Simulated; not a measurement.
Reactions of F2GeH2O (`[OH][GeH]([F])[F]`).

Program: an electronic-structure code. Geometries: PBE0-D4/def2-TZVP. ΔE: electronic, gas phase. CBS: MP2 limit from def2 TZ/QZ plus the TZ coupled-cluster correction, frozen cores. This one scheme is used for every species. Functionals use def2-TZVPP. For Ge outer-core shells are correlated without core-valence functions, which leaves a few kJ/mol of doubt a bond. Scalar relativity is left out up to krypton. Each species was taken in one conformer, which may not be the lowest.

| reaction | PBE-D4 (kJ/mol) |
| --- | --- |
| `[OH][GeH]([F])[F]` + `C=CC` → `C=C[CH2][GeH]([F])[F]` + H₂O | 41 |
| `[OH][GeH]([F])[F]` + `[SiH3]S` → `[OH][GeH]([F])[S][SiH3]` + H–F | 9 |
| `[OH][GeH]([F])[F]` → `[F][GeH]` + `OF` | 605 |
| `[OH][GeH]([F])[F]` + HCl → `[F][GeH]([F])[Cl]` + H₂O | -29 |
| `[OH][GeH]([F])[F]` + CH₃OH → `C[O][GeH]([F])[F]` + H₂O | 0 |
| `[OH][GeH]([F])[F]` + H₂S → `[OH][GeH]([F])[SH]` + H–F | 15 |
| `[OH][GeH]([F])[F]` + CH₃OH → `C[O][GeH]([OH])[F]` + H–F | 28 |
| `[OH][GeH]([F])[F]` + H₂ → `[OH][GeH2][F]` + H–F | 56 |
| `[OH][GeH]([F])[F]` → F₂ + `[OH][GeH]` | 738 |
| `[OH][GeH]([F])[F]` → H–F + `[OH][Ge][F]` | 85 |

(1) Give the CCSD(T)/CBS values in the same order. (Best estimate.)

Largest T1 diagnostic: 0.016, for `[OH][GeH]`.

## Answers

(1) The program gave: 41, 10, 659, -25, -4, 19, 21, 54, 797, 99 kJ/mol.

Wall times of runs on species here: PBE0-D4/def2-TZVP vibrational analysis (19 runs), 0.15 s to 3.4 min each. They ran on 2 to 4 threads of various AMD EPYC and Arm Neoverse processors (where recorded), plus one NVIDIA H100 GPU for one of the runs. Some shared hosts and GPUs; development build.
